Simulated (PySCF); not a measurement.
CLi₆, SMILES [Li][C]([Li])([Li])(->[Li])([Li])->[Li].

The structure is a stationary point at B3LYP-D3(BJ)/def2-TZVP.

Method: ωB97X/def2-TZVPD in PySCF.

Symmetry labels are those of the subgroup D2h that the program uses (full group Oh).

Computed valence orbital energies around the gap with their symmetry:
| orbital | symmetry | energy (eV) |
|---|---|---|
| HOMO−7 | B2u | -55.98 |
| HOMO−6 | Ag | -55.97 |
| HOMO−5 | Ag | -55.97 |
| HOMO−4 | Ag | -16.27 |
| HOMO−3 | B1u | -7.25 |
| HOMO−2 | B2u | -7.25 |
| HOMO−1 | B3u | -7.25 |
| HOMO | Ag | -4.03 |
| LUMO | B1u | -0.14 |
| LUMO+1 | B2u | -0.14 |
| LUMO+2 | B3u | -0.14 |
| LUMO+3 | B1g | 0.58 |
